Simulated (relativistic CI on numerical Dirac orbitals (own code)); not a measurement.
## Energy levels of At41+

Calculated at this level of theory: Dirac-Coulomb-Breit CI, KLI orbitals optimised for each configuration, QED by a radiative potential, unscaled Slater integrals (own radial code, finite nucleus).

CI space (outside the closed core [Ar] 3d10): 4s²4p⁶4d⁸, 4s²4p⁶4d⁷4f, 4s²4p⁵4d⁹, 4s4p⁶4d⁹, 4s²4p⁵4d⁸4f, 4s4p⁶4d⁸4f, 4s²4p⁶4d⁷5s, 4s²4p⁶4d⁶4f5s, 4s²4p⁶4d⁷5p, 4s²4p⁵4d⁸5s, 4s²4p⁶4d⁷5f, 4p⁶4d⁹4f, 4s²4p⁶4d⁶5s5p, 4s4p⁶4d⁷4f5s, 4s²4p⁵4d⁸5d, 4s²4p⁶4d⁷6p, 4s4p⁶4d⁸5p, 4s²4p⁶4d⁷6f, 4p⁶4d⁹5p, 4s²4p⁵4d⁸5g, 4s²4p⁵4d⁸6s, 4s²4p⁶4d⁷7p, 4p⁶4d⁸4f5s, 4p⁶4d¹⁰, 4p⁵4d¹⁰4f, 4p⁶4d⁹5s, 4p⁵4d¹⁰5s, 4p⁵4d⁹4f5s. Double excitations out of closed p, d and f shells are left out; levels of such configurations are missing from the list, as are those of other unlisted configurations, and high levels can miss mixing partners. These lack a partner that the ground configuration has and come out too high: 4s²4p⁵4d⁸5d, 4s²4p⁵4d⁸5g, 4s²4p⁵4d⁸6s.

The lowest level is 4s²4p⁶4d⁸ ³F4, with 86 % of that term; Hund's rules for 4s²4p⁶4d⁸ give ³F with J = 4, in agreement.

```csv
No.,Configuration,Term,J,E (eV),%,Landé g,jj configuration (%)
1,4s²4p⁶4d⁸,³F,4,0.000,86,1.210,4d5/2^4 (99)
2,4s²4p⁶4d⁸,¹D,2,4.534,49,1.174,4d5/2^4 (99)
3,4s²4p⁶4d⁸,³P,0,15.075,52,,4d5/2^4 (98)
4,4s²4p⁶4d⁸,³F,3,34.931,100,1.078,4d3/2^3 4d5/2^5 (100)
5,4s²4p⁶4d⁸,³P,2,39.689,51,1.147,4d3/2^3 4d5/2^5 (99)
6,4s²4p⁶4d⁸,³P,1,41.930,100,1.496,4d3/2^3 4d5/2^5 (100)
7,4s²4p⁶4d⁸,¹G,4,42.309,86,1.028,4d3/2^3 4d5/2^5 (99)
8,4s²4p⁶4d⁸,³F,2,73.578,60,0.828,4d3/2^2 4d5/2^6 (99)
9,4s²4p⁶4d⁸,¹S,0,86.451,52,,4d3/2^2 4d5/2^6 (98)
10,4s²4p⁶4d⁷4f,³G°,4,244.604,23,1.151,4d5/2^3 4f5/2 (85)
11,4d⁷(2G)4f,³D°,3,244.653,24,1.280,4d5/2^3 4f5/2 (63)
12,4s²4p⁵4d⁹,¹D°,2,245.457,28,1.165,4p3/2^3 4d5/2^5 (54)
13,4d⁷(4F)4f,⁵G°,5,246.040,34,1.185,4d5/2^3 4f5/2 (87)
14,4s²4p⁵4d⁹,³F°,4,247.689,73,1.212,4p3/2^3 4d5/2^5 (73)
15,4d⁷(2G)4f,³P°,2,248.475,21,1.455,4d5/2^3 4f5/2 (92)
16,4d⁷(4F)4f,⁵G°,6,249.094,24,1.164,4d5/2^3 4f5/2 (84)
17,4d⁷(2P)4f,³D°,1,250.373,54,0.762,4d5/2^3 4f5/2 (89)
18,4d⁷(4F)4f,³I°,7,250.386,31,1.100,4d5/2^3 4f5/2 (95)
19,4d⁷(2D)4f,³F°,2,250.803,33,1.016,4d5/2^3 4f5/2 (61)
20,4d⁷(2P)4f,³G°,4,252.323,30,1.070,4d5/2^3 4f5/2 (91)
21,4s²4p⁵4d⁹,³D°,3,252.884,21,1.127,4d5/2^3 4f7/2 (35)
22,4d⁷(2P)4f,³F°,3,253.804,35,1.069,4d5/2^3 4f5/2 (82)
23,4d⁷(4F)4f,³H°,6,256.524,43,1.149,4d5/2^3 4f7/2 (84)
24,4d⁷(2D)4f,³P°,0,256.581,55,,4d5/2^3 4f5/2 (97)
25,4d⁷(4F)4f,⁵I°,8,257.530,57,1.183,4d5/2^3 4f7/2 (99)
26,4s²4p⁶4d⁷4f,³G°,5,259.286,27,1.125,4d5/2^3 4f5/2 (60)
27,4d⁷(2D)4f,³F°,3,259.335,33,1.075,4d5/2^3 4f5/2 (88)
28,4d⁷(4F)4f,³D°,2,259.603,35,1.142,4d5/2^3 4f7/2 (92)
29,4d⁷(4F)4f,⁵H°,7,259.636,43,1.172,4d5/2^3 4f7/2 (94)
30,4d⁷(2D)4f,³P°,1,260.112,29,1.023,4d5/2^3 4f5/2 (77)
31,4d⁷(2D)4f,³G°,4,261.423,30,1.097,4d5/2^3 4f5/2 (71)
32,4d⁷(2D)4f,³D°,2,261.972,31,1.062,4d5/2^3 4f5/2 (82)
33,4d⁷(2P)4f,³G°,5,264.182,38,1.104,4d5/2^3 4f7/2 (60)
34,4s²4p⁵4d⁹,¹P°,1,264.418,28,1.224,4p3/2^3 4d5/2^5 (53)
35,4s²4p⁶4d⁷4f,³D°,3,266.562,19,1.277,4d5/2^3 4f7/2 (45)
36,4d⁷(2P)4f,³F°,4,266.752,31,1.105,4d5/2^3 4f7/2 (76)
37,4d⁷(2D)4f,³H°,6,268.800,47,1.182,4d5/2^3 4f7/2 (96)
38,4d⁷(2D)4f,³F°,4,270.450,30,1.180,4d5/2^3 4f7/2 (62)
39,4s²4p⁶4d⁷4f,³H°,5,270.860,22,1.108,4d5/2^3 4f7/2 (53)
40,4d⁷(2D)4f,³F°,4,271.623,28,1.151,4d5/2^3 4f7/2 (82)
41,4d⁷(2G)4f,³P°,1,272.582,29,1.378,4d5/2^3 4f7/2 (64)
42,4d⁷(2P)4f,³D°,2,272.718,31,1.179,4d5/2^3 4f7/2 (75)
43,4s²4p⁶4d⁷4f,³F°,2,272.879,23,1.096,4d5/2^3 4f7/2 (61)
44,4d⁷(2D)4f,³G°,3,275.259,24,1.065,4d5/2^3 4f7/2 (64)
45,4d⁷(2D)4f,³G°,5,275.517,40,1.158,4d5/2^3 4f7/2 (93)
46,4d⁷(2D)4f,³D°,3,276.578,27,1.079,4d5/2^3 4f7/2 (63)
47,4d⁷(4F)4f,⁵G°,3,277.639,44,0.998,4d3/2^3 4d5/2^4 4f5/2 (78)
48,4d⁷(4F)4f,⁵F°,2,279.191,24,1.048,4d3/2^3 4d5/2^4 4f5/2 (69)
49,4d⁷(4F)4f,⁵G°,4,279.993,41,1.073,4d3/2^3 4d5/2^4 4f5/2 (88)
50,4d⁷(4P)4f,⁵D°,1,280.596,27,0.963,4d3/2^3 4d5/2^4 4f5/2 (74)
51,4d⁷(4P)4f,⁵D°,0,281.455,49,,4d3/2^3 4d5/2^4 4f5/2 (79)
52,4s²4p⁵4d⁹,³D°,2,282.099,18,1.131,4d3/2^3 4d5/2^4 4f5/2 (55)
53,4d⁷(4P)4f,⁵D°,2,284.040,22,1.138,4d3/2^3 4d5/2^4 4f5/2 (92)
54,4d⁷(4F)4f,⁵H°,5,284.189,26,1.055,4d3/2^3 4d5/2^4 4f5/2 (88)
55,4d⁷(4F)4f,³H°,6,284.212,29,1.073,4d3/2^3 4d5/2^4 4f5/2 (92)
56,4d⁷(2F)4f,³H°,4,284.503,53,0.946,4d3/2^3 4d5/2^4 4f5/2 (96)
57,4d⁷(2D)4f,³D°,1,284.518,40,0.896,4d5/2^3 4f7/2 (50)
58,4d⁷(2H)4f,³D°,3,284.999,22,1.107,4d3/2^3 4d5/2^4 4f5/2 (82)
59,4d⁷(2H)4f,¹D°,2,285.436,17,1.177,4d3/2^3 4d5/2^4 4f5/2 (62)
60,4d⁷(2P)4f,³G°,3,285.721,31,0.979,4d3/2^3 4d5/2^4 4f5/2 (75)
61,4d⁷(2H)4f,³L°,7,286.040,35,1.019,4d3/2^3 4d5/2^4 4f5/2 (97)
62,4d⁷(2H)4f,³K°,6,286.414,27,1.026,4d3/2^3 4d5/2^4 4f5/2 (94)
63,4d⁷(4P)4f,⁵D°,1,286.919,33,1.257,4d3/2^3 4d5/2^4 4f5/2 (67)
64,4d⁷(2F)4f,³H°,5,286.961,30,1.008,4d3/2^3 4d5/2^4 4f5/2 (91)
65,4d⁷(4P)4f,⁵D°,3,287.182,19,1.131,4d3/2^3 4d5/2^4 4f5/2 (85)
66,4d⁷(2H)4f,³L°,8,287.314,57,1.011,4d3/2^3 4d5/2^4 4f5/2 (98)
67,4d⁷(4F)4f,³P°,1,288.188,27,1.064,4d3/2^3 4d5/2^4 4f5/2 (47)
68,4d⁷(4F)4f,⁵G°,6,288.912,33,1.176,4d3/2^3 4d5/2^4 4f7/2 (84)
69,4d⁷(2H)4f,³F°,4,289.196,27,1.057,4d3/2^3 4d5/2^4 4f5/2 (87)
70,4s²4p⁵4d⁹,³P°,0,289.353,54,,4p3/2^3 4d3/2^3 4d5/2^6 (54)
```

Energies count from the lowest computed level; ° marks odd parity. Percentages are summed over parent terms; the parents shown are those of the largest component, closed shells are left out there. Filled j subshells are mostly left out of the jj labels.

The mean weight of the leading LS term, summed over parents, in these 70 levels is 38 %, and that of the leading jj configuration (from the same eigenvectors) 79 %, so jj coupling describes them better and the LS labels are nominal.

At this charge energies of transitions that change n are usually good to better than 1 %, and those within a shell (Δn = 0) to a few per cent.

LS names give the leading component of a level, which can be under half, so a name can repeat, a term be missing and a line seem to break the LS rules.

The run behind this took 4.8 s (wall time) on one thread of Intel Xeon 6975P-C (Granite Rapids). The host was shared with other jobs, which can slow a run.
